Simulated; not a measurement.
Values are calculated unless marked as measured or tabulated.
All-electron atom: P XIII in [He] 2s1. Level of theory: scalar-relativistic Kohn-Sham, r2SCAN, spin-polarised, spherical densities, finite nucleus; open shells are filled with parallel spins first; meta-GGA in the generalised Kohn-Sham scheme; Fermi nuclear charge, rms radius 3.1889 fm (a radial shooting solver on a logarithmic mesh with Libxc functionals).

Unscreened Slater integrals over Kohn-Sham orbitals (eV). They are taken over the spin-up orbitals.

integral,value
"F0(2s,2s)",56.453
"F0(2s,1s)",78.804
"G0(2s,1s)",7.7328
"F0(1s,1s)",249.71

Cost: the run behind this needed 0.05 s on one thread (processor not recorded).
